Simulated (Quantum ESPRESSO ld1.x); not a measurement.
The numbers below are computed, except where a source is named.
Re IV, 72 electrons, occupied as [Xe] 4f14 5d3.5 6s0.5 (fractional occupations, a model configuration).

Level of theory: Dirac Kohn-Sham, BLYP, spin-unpolarised, spherical densities, point nucleus; open shells fill j = l - 1/2 first (ld1.x of Quantum ESPRESSO 7.5).

Energy parts (eV):
| part | energy |
|---|---|
| total | -454888 |
| kinetic | 514589 |
| electron-nucleus | -1135914 |
| Hartree | 175497 |
| exchange-correlation | -9061 |

Orbitals (lengths in bohr, moments of r in powers of bohr; <r^-3> diverges for s and p1/2; r(90%) holds 90 % of the orbital's charge):
orbital  occ.  eigenvalue (eV)       <r^4>      <r^2>  r(90%)  <r^-3>
1s1/2       2         -71601.7   5.454e-07  0.0004477  0.0329       -
2s1/2       2         -12431.3  0.00008118   0.006815   0.118       -
2p1/2       2         -11895.5  0.00004879   0.004859   0.104       -
2p3/2       4         -10455.2  0.00007193   0.006056   0.115   17110
3s1/2       2         -2901.57    0.002991    0.04447   0.290       -
3p1/2       2         -2662.64    0.002634    0.04075   0.281       -
3p3/2       4         -2349.87    0.003510    0.04731   0.302    3892
3d3/2       4         -1949.05    0.002372    0.03659   0.275   674.4
3d5/2       6         -1881.16    0.002588    0.03838   0.281   570.7
4s1/2       2         -629.891     0.06976     0.2192   0.633       -
4p1/2       2         -530.272     0.07592     0.2256   0.647       -
4p3/2       4         -457.259      0.1012     0.2605   0.695   909.2
4d3/2       4         -293.847      0.1283     0.2822   0.740   138.7
4d5/2       6         -280.361      0.1404     0.2952   0.756   114.9
4f5/2       6         -74.6502      0.3801     0.4107   0.945   21.60
4f7/2       8         -72.1346      0.4064     0.4236   0.961   20.57
5s1/2       2         -115.968       2.091      1.196    1.48       -
5p1/2       2         -85.6640       3.118      1.437    1.64       -
5p3/2       4         -74.4354       4.336      1.693    1.78   137.7
5d3/2     3.5         -34.5922       16.50      3.136    2.50   11.87
5d5/2       0         -33.4668       18.34      3.309    2.57   9.657
6s1/2     0.5         -30.1310       71.72      7.082    3.59       -

The highest occupied level is 6s1/2 at -30.131 eV. The configuration is held as typed, so some empty levels lie below it. The density falls to 0.001 e/bohr^3 at r = 3.60 bohr. Summed over all electrons, <r^2> = 38.03 bohr^2, which gives a Langevin (diamagnetic) susceptibility term of -30.1 x 10^-6 cm^3/mol.

The calculation behind this took 0.75 s on one thread (processor not recorded).
